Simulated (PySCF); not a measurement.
Dipole moment and polarisability of Cu(THT)(OH)

Species: Cu(THT)(OH), C4H9CuOS (singlet state).
Geometry (PBE0-D3(BJ)/def2-SVP, Å), atoms numbered from 1 in this order:
```
atom  x, y, z in Å
Cu1    0.7394   -1.2959   -1.8693
S2     0.6737   -1.2517    0.3105
C3    -1.0977   -0.8393    0.6598
C4    -1.1190    0.6069    1.1474
C5     0.0390    1.3392    0.4801
C6     1.2562    0.4537    0.6731
H7    -1.4760   -1.5506    1.4064
H8    -1.6582   -0.9758   -0.2743
H9    -2.0911    1.0744    0.9290
H10   -0.9843    0.6312    2.2413
H11   -0.1561    1.4641   -0.5985
H12    0.2013    2.3395    0.9107
H13    2.0913    0.6799   -0.0026
H14    1.6193    0.4746    1.7122
O15    0.7397   -1.2065   -3.6477
H16    1.1880   -1.9777   -4.0118
```

Level: CAM-B3LYP/def2-SVPD (PySCF), static field, nuclei fixed, core orbitals frozen in the response. The polarisability tensor in these axes (au):

```
x   87.81 -1.02 -6.02
y   -1.02 89.56  8.55
z   -6.02  8.55 98.22
```

Give the principal values, the mean and the anisotropy Δα = √{½[(α1 − α2)² + (α2 − α3)² + (α1 − α3)²]}.

Principal values 82.80, 87.46 and 105.33 au; mean 91.86 au = 13.61 Å³ = 15.15 × 10⁻⁴⁰ C²·m²/J; Δα = 20.60 au (22 % of the mean).

What is the dipole moment, and where does it point?

(-0.97, 1.50, 6.85) D, 7.08 D in size, pointing from the negative to the positive side. Measured along this direction, the outermost atoms are H16 at the negative end and H10 at the positive end.

Rayleigh depolarisation ratio (linearly polarised light, static tensor)?

ρ = 3Δα²/(45ᾱ² + 4Δα²) = 1273.1/(379753 + 1697.5) = 0.00334.

What molar refraction does this α imply?

Lorentz–Lorenz: R = (4π/3)N_A α = 2.5225 cm³/(mol·Å³) × 13.61 Å³ = 34.3 cm³/mol, in the limit of long wavelengths.

Along which axes do the principal values lie, and how far do the nuclei extend along each?

Largest value along (-0.31, 0.47, 0.83), where the nuclei span 7.07 Å; middle along (0.78, 0.62, -0.06), 4.26 Å; least along (-0.54, 0.63, -0.56), 2.88 Å. The response follows the extents in order.

In a dilute gas of rigid molecules at 400 K, how does the orientational term μ²/3kT compare with the electronic polarisability?

In Gaussian units μ²/3kT = 302.75 Å³ against 13.61 Å³, a ratio of 22.24; the Debye molar polarisation (4π/3)N_A(α + μ²/3kT) is 798.0 cm³/mol, leaving out the vibrational part.

Refractivity n − 1 of an ideal gas of it at 273.15 K and 1 atm, from the electronic α?

N = p/kT = 2.6868 × 10¹⁹ cm⁻³, so n − 1 = 2π × N × 13.61 × 10⁻²⁴ cm³ = 2298 × 10⁻⁶ at long wavelengths, for an ideal gas.

Geometry: PBE0-D3(BJ)/def2-SVP; no solvent, vibrations or thermal averaging.

These values come from a run that also computed excited states. The run took 3.1 min of wall time (grids of density and orbitals included) on an Arm Neoverse N1 with one thread (shared host), and the process peaked at 1.3 GiB of memory.
